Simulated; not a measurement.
Someone proposes this structure and relaxes it. F2H6Si3 (intended: SMILES F[SiH2][Si@@H](F)[SiH3]), positions of Si2 and F4 exchanged.

```xyz
11

F      1.7527    -1.1214     1.5840
Si    -0.0150    -1.6760    -1.6324
Si     0.0126    -0.1421    -0.9329
F      1.8133     0.0494     0.3722
Si    -1.8206     0.1439     0.3082
H      1.8305     1.3868     0.9829
H      3.0267    -0.1409    -0.4361
H      0.0578     0.8809    -1.9879
H     -1.8559    -0.8785     1.3643
H     -3.0130     0.0175    -0.5426
H     -1.7890     1.4804     0.9203
```
Charge 0, spin multiplicity 1.

Calculation: B3LYP (VWN5)/def2-TZVP, restricted.

After 67 energy evaluations the energy has fallen by 350.1 kcal/mol and it ends as a complex of H4Si3 + FH + FH (closest contact F1···H6 1.7 Å). Against the start: Newly counted as bonds: F1–H7 (2.58 → 0.96 Å), F4–H6 (1.47 → 0.94 Å). The end point (C1): very flat minimum (lowest mode 18 cm⁻¹; its symmetry is not resolved).

Final geometry:
```xyz
11

F      2.5077    -0.7430     0.7004
Si     0.3396    -2.5269    -1.4158
Si    -0.3069    -0.4250    -1.2724
F      1.7636     1.7738     0.8514
Si    -1.8707     0.2718     0.3374
H      2.1544     0.9205     0.8880
H      1.8264    -1.0745     0.1155
H      0.1991     0.6168    -2.2034
H     -2.2069    -0.9082     1.1689
H     -3.0956     0.7460    -0.3505
H     -1.3105     1.3488     1.1806
```

Another start of this set ends 124.2 kcal/mol lower at this level (the intended structure, SMILES F[SiH2][Si@@H](F)[SiH3]; C1). Distances between the pieces and their soft modes are only loosely converged. Bonds are judged by distance (1.2 times the sum of covalent radii, 1.32 for bridging hydrogen, 1.5 where pieces are held stiffly; atoms across a flat four-ring of two O, N, S or halogen bridges, and doubly bridged s-block atoms, are not joined).

The first relaxation and Hessian took about 18 core-minutes (a rough figure).
